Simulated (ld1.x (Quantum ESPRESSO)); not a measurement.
Pseudopotential generation for Ne: TM, PBE, non-relativistic.

Input for ld1.x (Quantum ESPRESSO) 7.5:

```
&input
   title='Ne', zed=10., rel=0, dft='PBE', iswitch=3,
   config='[Ne] 3d-2',
   nld=3, rlderiv=1.00, eminld=-5.0, emaxld=5.0, deld=0.02
 /
 &inputp
   pseudotype=2, tm=.true., lloc=0,
   nlcc=.false.,
   file_pseudopw='Ne.UPF', file_wfcaegen='ae.wfc', file_wfcncgen='nc.wfc', file_beta='beta', file_chi='chi'
 /
3
2P  2  1   6.00   0.00  0.85  0.85  0.0
3D  3  2  -2.00  -0.10  0.90  0.90  0.0
2S  1  0   2.00   0.00  0.45  0.45  0.0
 &test
   configts(1)='2s2 2p6'
 /
```

Command:

```bash
ld1.x < Ne.in > Ne.out
```

Output (shortened: banner, matrices, multipoles, cross overlaps and the repeated all-electron block are left out):

```
Program LD1 v.7.5
     --------------------------- All-electron run ----------------------------

     Ne

     atomic number is 10.00
     dft =PBE   lsd =0 sic =0 latt =0  beta=0.20 tr2=1.0E-14
     Exchange-correlation= PBE
                           (   1   4   3   4   0   0   0)
     mesh =1113 r(mesh) =  99.22747 a.u. xmin = -7.00 dx = 0.01250
     1 Ry =  13.60569312 eV

     n l     nl                  e(Ry)          e(Ha)          e(eV)
     1 0     1S 1( 2.00)       -60.9787       -30.4894      -829.6578
     2 0     2S 1( 2.00)        -2.6664        -1.3332       -36.2779
     2 1     2P 1( 6.00)        -0.9810        -0.4905       -13.3474

     final scf error:  9.3E-15 reached in  27 iterations

     Etot =    -257.733736 Ry,    -128.866868 Ha,   -3506.646116 eV

     Ekin =     257.125235 Ry,     128.562617 Ha,    3498.367040 eV
     Encl =    -621.794995 Ry,    -310.897498 Ha,   -8459.951893 eV
     Eh   =     131.685924 Ry,      65.842962 Ha,    1791.678266 eV
     Exc  =     -24.749899 Ry,     -12.374949 Ha,    -336.739527 eV

     normalization and overlap integrals

     s(1S/1S) =  1.000000  <r> =   0.1582  <r2> =    0.0338  r(max) =   0.1025
     s(2S/2S) =  1.000000  <r> =   0.8987  <r2> =    0.9866  r(max) =   0.6855
     s(2P/2P) =  1.000000  <r> =   0.9816  <r2> =    1.2987  r(max) =   0.6203

     ------------------------ End of All-electron run ------------------------

     --------------------- Generating NC pseudopotential ---------------------

      Generating local pot.: lloc=0, matching radius rcloc =   0.4500

      Wfc   2P  rcut= 0.858  Using Troullier-Martins method

      Wfc   3D  rcut= 0.903  Using Troullier-Martins method

     ------------------- End of pseudopotential generation -------------------

     Computing logarithmic derivative in   1.00369
     Computing logarithmic derivative in   1.00369
     Computing the partial wave expansion
       no projector for channel:   0
     R is outside the sphere for l=    1 j= 0.00
     R is outside the sphere for l=    2 j= 0.00

     ---------------------- Testing the pseudopotential ----------------------

     Ne

     atomic number is 10.00   valence charge is  8.00
     dft =PBE   lsd =0 sic =0 latt =0  beta=0.20 tr2=1.0E-14
     mesh =1113 r(mesh) =  99.22747 xmin = -7.00 dx = 0.01250

     n l     nl             e AE (Ry)        e PS (Ry)    De AE-PS (Ry)
     1 0     2S   1( 2.00)       -2.66637       -2.66637       -0.00000
     2 1     2P   1( 6.00)       -0.98102       -0.98102       -0.00000

     eps = 7.2E-15  iter = 28

     Etot =    -257.733736 Ry,    -128.866868 Ha,   -3506.646116 eV
     Etotps =   -69.679916 Ry,     -34.839958 Ha,    -948.043558 eV

     Ekin =      53.591820 Ry,      26.795910 Ha,     729.153854 eV
     Encl =    -145.062408 Ry,     -72.531204 Ha,   -1973.674614 eV
     Ehrt =      62.009877 Ry,      31.004939 Ha,     843.687364 eV
     Ecxc =     -11.924149 Ry,      -5.962074 Ha,    -162.236306 eV
     Epseu=     -28.295057 Ry,     -14.147528 Ha,    -384.973856 eV

     ---------------------- End of pseudopotential test ----------------------
```

Generation and configuration tests took about 2.1 s on one core of a shared server CPU.
